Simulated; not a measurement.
Db IV, configuration [Hg] 5f14 6p4 6d2 7s2 (not the ground configuration).

Method: Dirac Kohn-Sham, PBE, spin-unpolarised, spherical densities, point nucleus; open shells fill j = l - 1/2 first; computed with a radial shooting solver on a logarithmic mesh with Libxc functionals.

Energy parts (eV):
total: -1082712.42
kinetic: 1466802.19
electron-nucleus: -2923119.79
Hartree: 390400.35
exchange-correlation: -16795.17

Orbitals (lengths in bohr, moments of r in powers of bohr):
orbital,occ.,eigenvalue (eV),<1/r>,small-component weight
1s1/2,2,-161851.8,162.0,1.76e-01
2s1/2,2,-31917.72,42.32,4.28e-02
2p1/2,2,-30869.36,42.04,4.29e-02
2p3/2,4,-23275.69,26.61,3.38e-02
3s1/2,2,-8408.875,15.02,1.49e-02
3p1/2,2,-7939.823,14.85,1.49e-02
3p3/2,4,-6130.224,10.74,1.22e-02
3d3/2,4,-5442.749,10.65,1.21e-02
3d5/2,6,-5110.944,9.960,1.15e-02
4s1/2,2,-2331.407,6.408,5.69e-03
4p1/2,2,-2113.696,6.273,5.57e-03
4p3/2,4,-1611.800,4.872,4.54e-03
4d3/2,4,-1284.218,4.702,4.32e-03
4d5/2,6,-1198.345,4.459,4.09e-03
4f5/2,6,-766.9157,4.232,3.74e-03
4f7/2,8,-742.3953,4.141,3.65e-03
5s1/2,2,-586.0210,2.928,2.05e-03
5p1/2,2,-494.0788,2.806,1.93e-03
5p3/2,4,-358.5060,2.263,1.53e-03
5d3/2,4,-227.9778,2.048,1.29e-03
5d5/2,6,-208.3012,1.947,1.21e-03
6s1/2,2,-119.1040,1.247,5.37e-04
6p1/2,2,-89.6391,1.127,4.49e-04
6p3/2,2,-65.4926,0.9041,3.14e-04
5f5/2,6,-60.6614,1.499,7.58e-04
5f7/2,8,-57.2663,1.458,7.24e-04
6d3/2,2,-33.2446,0.6722,1.75e-04
7s1/2,2,-31.6825,0.5082,1.09e-04
6d5/2,0,-31.2710,0.6371,1.58e-04
7p1/2,0,-24.5478,0.4421,8.46e-05
7p3/2,0,-20.5234,0.3786,6.66e-05
7d3/2,0,-12.6720,0.2857,4.19e-05
6f5/2,0,-11.1988,0.3059,3.66e-05
6f7/2,0,-11.1025,0.3026,3.63e-05

The highest occupied level is 7s1/2 at -31.682 eV. Summed over all electrons, <r^2> = 57.21 bohr^2, which gives a Langevin (diamagnetic) susceptibility term of -45.3 x 10^-6 cm^3/mol. The density falls to 0.001 e/bohr^3 at r = 4.01 bohr.

Timing: the calculation behind this needed 0.25 s of wall time on one thread (processor not recorded).
